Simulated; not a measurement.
Species: U IV. Configuration: [Rn] 5f3.

Calculated with a radial shooting solver on a logarithmic mesh with Libxc functionals: scalar-relativistic Kohn-Sham, PBEsol, spin-polarised, spherical densities, point nucleus; open shells are filled with parallel spins first (spin-orbit coupling, left out, can overturn this in heavy ions).

Energy parts (eV):
total: -761127.47
kinetic: 896299.38
electron-nucleus: -1926045.12
Hartree: 281258.70
exchange-correlation: -12640.44

Orbitals (lengths in bohr, moments of r in powers of bohr; r(90%) holds 90 % of the orbital's charge):
| orbital | occ. | eigenvalue (eV) | <r^2> | r(90%) |
|---|---|---|---|---|
| 1s up | 1 | -116096.1 | 0.0002613 | 0.0253 |
| 1s down | 1 | -116096.1 | 0.0002613 | 0.0253 |
| 2s up | 1 | -21725.63 | 0.003906 | 0.0895 |
| 2s down | 1 | -21725.62 | 0.003906 | 0.0895 |
| 2p up | 3 | -18042.54 | 0.003497 | 0.0874 |
| 2p down | 3 | -18042.54 | 0.003497 | 0.0874 |
| 3s up | 1 | -5502.095 | 0.02503 | 0.217 |
| 3s down | 1 | -5501.832 | 0.02503 | 0.217 |
| 3p up | 3 | -4480.324 | 0.02687 | 0.228 |
| 3p down | 3 | -4480.052 | 0.02686 | 0.228 |
| 3d up | 5 | -3596.768 | 0.02237 | 0.214 |
| 3d down | 5 | -3596.555 | 0.02237 | 0.214 |
| 4s up | 1 | -1418.587 | 0.1156 | 0.458 |
| 4s down | 1 | -1418.405 | 0.1156 | 0.458 |
| 4p up | 3 | -1084.986 | 0.1351 | 0.498 |
| 4p down | 3 | -1084.829 | 0.1351 | 0.498 |
| 4d up | 5 | -750.2882 | 0.1475 | 0.530 |
| 4d down | 5 | -750.1172 | 0.1475 | 0.530 |
| 4f up | 7 | -395.4582 | 0.1473 | 0.550 |
| 4f down | 7 | -395.1958 | 0.1472 | 0.550 |
| 5s up | 1 | -333.2014 | 0.4974 | 0.941 |
| 5s down | 1 | -332.3039 | 0.4961 | 0.940 |
| 5p up | 3 | -230.2247 | 0.6344 | 1.07 |
| 5p down | 3 | -229.0206 | 0.6322 | 1.07 |
| 5d up | 5 | -122.2085 | 0.8883 | 1.29 |
| 5d down | 5 | -120.6648 | 0.8847 | 1.29 |
| 5f up | 3 | -26.4578 | 2.374 | 2.24 |
| 5f down | 0 | -24.8020 | 2.461 | 2.29 |
| 6s up | 1 | -71.2915 | 2.382 | 2.07 |
| 6s down | 1 | -69.5810 | 2.404 | 2.08 |
| 6p up | 3 | -46.1449 | 3.526 | 2.54 |
| 6p down | 3 | -44.7761 | 3.585 | 2.56 |

The highest occupied level is 5f up at -26.458 eV. The density falls to 0.001 e/bohr^3 at r = 3.59 bohr. For comparison, the ionisation energy in NIST's Atomic Spectra Database is 37 eV (measured). In exact Kohn-Sham theory the highest level is minus the ionisation energy, but local and semilocal functionals leave it too shallow, through self-interaction and a potential that decays too fast; potentials with the right tail come closer.

Time and hardware: the run behind this took 0.37 s on one thread (processor not recorded).
